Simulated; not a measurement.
`CC[SiH2]CS` and `BC[SiH2]CC` differ in one atom or group.

PBE0-D4/def2-TZVP geometries, multiplicity 1. Each molecule was computed in one conformer, which needn't be the lowest.

| property | `CC[SiH2]CS` |
| --- | --- |
| HOMO energy (PBE/def2-TZVPP) / eV | -5.50 |
| size of the dipole moment (PBE/def2-TZVPP) / D | 1.46 |
| LUMO energy (B3LYP/def2-TZVPP) / eV | 0.05 |
| HOMO–LUMO gap (PBE/def2-TZVPP) / eV | 4.90 |
| HOMO–LUMO gap (PBE0/def2-TZVPP) / eV | 7.03 |
| HOMO–LUMO gap (B3LYP/def2-TZVPP) / eV | 6.54 |

(1) Give the same properties after the change, and the shifts. (Best estimate.)

Answers

(1) Computed: 
```
                                      property  `BC[SiH2]CC`  shift
             HOMO energy (PBE/def2-TZVPP) / eV         -7.18  -1.68
size of the dipole moment (PBE/def2-TZVPP) / D          1.05  -0.41
           LUMO energy (B3LYP/def2-TZVPP) / eV         -1.44  -1.49
           HOMO–LUMO gap (PBE/def2-TZVPP) / eV          4.98   0.08
          HOMO–LUMO gap (PBE0/def2-TZVPP) / eV          7.21   0.18
         HOMO–LUMO gap (B3LYP/def2-TZVPP) / eV          6.80   0.26
```

With PBE0 the HOMO falls by 1.72 eV and the LUMO falls by 1.54 eV, so the gap widens by about 0.18 eV. PBE moves the HOMO by -1.68 eV and ωB97M-V by -1.74 eV. Dipoles are sizes alone; their direction can turn.

B3LYP here is the variant with VWN-RPA as its local correlation; programs differ in this.

Positive LUMOs are unbound, so they and the gaps depend on the basis.

Wall times of runs on species here (15 to 16 atoms): PBE0-D4/def2-TZVPP single point (2 runs), 2.1 to 4.9 s each on 2 to 4 threads, plus one NVIDIA H100 GPU for one of the runs; PBE0-D4/def2-TZVP relaxation (2 runs), 13 to 67 s each on 2 to 4 threads, plus one NVIDIA H100 GPU for one of the runs. They ran on AMD EPYC 7R13 or Arm Neoverse V1. The hosts and some GPUs were shared with other jobs. The program was a development build.
